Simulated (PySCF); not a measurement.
Compound: ZnMe(CF3), C2H3F3Zn (singlet state).
SMILES: `[CH3][Zn][C](F)(F)F`

Jobs on this species (9 atoms, 72 electrons) with PySCF (density fitting). Hardware of each: one thread, Intel Xeon at 2.60 GHz (x86_64), no GPU (shared host). Times come from a shared host and carry two figures at best. Peak memory is the resident size of the whole Python process, interpreter and libraries included.

```
                                                                                          level and settings                                                                                                   work  basis functions  SCF cycles  wall time  peak memory
                                                                                              PBE0/def2-SVPD  15 singlets by full TDDFT, 4 Tamm–Dancoff triplets, polarisability, density and orbital grids written              167           ?          ?            ?
                                                                             B3LYP/pcSseg-1 (pcSseg-2 on Zn)                                                                                             shieldings              173           ?          ?            ?
                                                                              PBE0/pcSseg-1 (pcSseg-2 on Zn)                             shieldings, charges and field gradients, density and orbital grids written              173           ?          ?            ?
                                                                          PBE0-D3(BJ)/def2-SVP, grid level 1                                           geometry optimisation from a GFN2-xTB start shaken at random              116          44       37 s     0.47 GiB
                                                                               PBE/pcSseg-1 (pcSseg-2 on Zn)                                                                                             shieldings              173          13       22 s      1.1 GiB
delta-SCF UKS SCAN, pcX-2 on the ionised atom (unc-x2c-TZVPall on a metal), pcseg-1 elsewhere, spin-free X2C                                                                          ΔSCF core ionisation, 4 holes              180          69       24 s     0.51 GiB
                                                                                                   PBE/pcJ-1                                                            spin–spin couplings from 8 perturbed nuclei              210          13       29 s     0.66 GiB
```

Problem. Fill in the missing figures.

Solution. 
- PBE0/def2-SVPD; 15 singlets by full TDDFT, 4 Tamm–Dancoff triplets, polarisability, density and orbital grids written: 37 s, 0.76 GiB, 11 SCF cycles
- B3LYP/pcSseg-1 (pcSseg-2 on Zn); shieldings: 16 s, 1.0 GiB, 12 SCF cycles
- PBE0/pcSseg-1 (pcSseg-2 on Zn); shieldings, charges and field gradients, density and orbital grids written: 25 s, 0.98 GiB, 12 SCF cycles

Problem. What do all jobs in the table cost together?

Solution. About 3.2 min; the longest takes about 19 % of that, and about 2.3 times as long as the shortest.
